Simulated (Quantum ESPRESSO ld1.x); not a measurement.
Species: Cf81+. Configuration: [Ne] 3s2 3p5 (the NIST ground configuration). All-electron calculation, Dirac Kohn-Sham, LDA (Slater exchange, VWN5 correlation), spin-unpolarised, spherical densities, point nucleus; open shells fill j = l - 1/2 first. Program: ld1.x of Quantum ESPRESSO 7.5.

Normalised radial functions P(r) = r R(r) (large component), r in bohr:

r           3s1/2
0.001086   0.7627
0.001496   0.9036
0.00206    1.0470
0.002837   1.1742
0.003938   1.2541
0.005424   1.2328
0.007469   1.0477
0.01029    0.6311
0.01417   -0.0485
0.01951   -0.9134
0.02708   -1.7006
0.03729   -1.8646
0.05136   -0.9455
0.07072    0.9640
0.0974     2.7676
0.1352     3.0478
0.1862     1.7977
0.2564     0.5367
0.3531     0.0673

3s1/2: eigenvalue -13143.0 eV, 2 radial nodes at r = 0.0139, 0.0609 bohr, <r> = 0.126 bohr, 90 % of the charge inside 0.186 bohr.

The calculation behind this took 0.59 s of wall time on one thread (processor not recorded).
